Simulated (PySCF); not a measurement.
**How exact exchange moves a shielding**

Molecule: SMILES [SiH2](C=C)[SeH], C₂H₆SeSi.

Cartesian coordinates in Å; atom numbers follow the order of the lines, from 1:
```xyz
10

C    -1.053   -1.120   -0.019
C    -0.821    0.196   -0.082
Si    0.874    0.974    0.033
Se    2.534   -0.598    0.020
H    -2.065   -1.533   -0.089
H    -0.233   -1.837    0.107
H    -1.678    0.873   -0.211
H     1.064    1.946   -1.086
H     1.063    1.696    1.327
H     2.250   -0.993   -1.370
```

GIAO shieldings (ppm, equivalent atoms averaged) in PySCF on the PBE0-D3(BJ)/def2-SVP geometry, basis pcSseg-2, gas phase, non-relativistic:

| functional | exact exchange (%) | σ(C1) | σ(Si3) |
| --- | --- | --- | --- |
| BLYP | 0 | 27.7 | 345.4 |
| BP86 | 0 | 30.6 | 357.3 |
| PBE | 0 | 30.3 | 359.6 |
| B3LYP | 20 | 29.3 | 359.2 |
| PBE0 | 25 | 32.5 | 376.2 |
| BHandHLYP | 50 | 32.7 | 379.6 |
| HF | 100 | 40.7 | 417.1 |

**Question.** Fit each shielding as a line in the percentage of exact exchange.

**Answer.** σ(C1) = 29.0 + 0.11 x (rms 1.4 ppm); σ(Si3) = 353.4 + 0.62 x (rms 5.9 ppm). The functionals also differ in their semilocal parts, which the line can't hold; Hartree–Fock has no correlation at all.

**Question.** What does the line predict for mPW1PW91 (25 %), and what does the run give?

**Answer.** σ(C1): 31.8 predicted, 31.9 computed; σ(Si3): 368.9 predicted, 374.2 computed ppm.

Cost: 8 timed runs behind this (inputs of 10 atoms) needed 18 to 35 s of wall time each (median 31 s), on one thread of Arm Neoverse V2. Among them: HF/pcSseg-2 NMR shielding, 18 s; B3LYP/pcSseg-2 NMR shielding, 28 s; PBE0/pcSseg-2 NMR shielding, 31 s; mPW1PW91/pcSseg-2 NMR shielding, 31 s; PBE/pcSseg-2 NMR shielding, 34 s; BLYP/pcSseg-2 NMR shielding, 35 s. This isn't a like-for-like benchmark. The hosts were shared with other jobs.
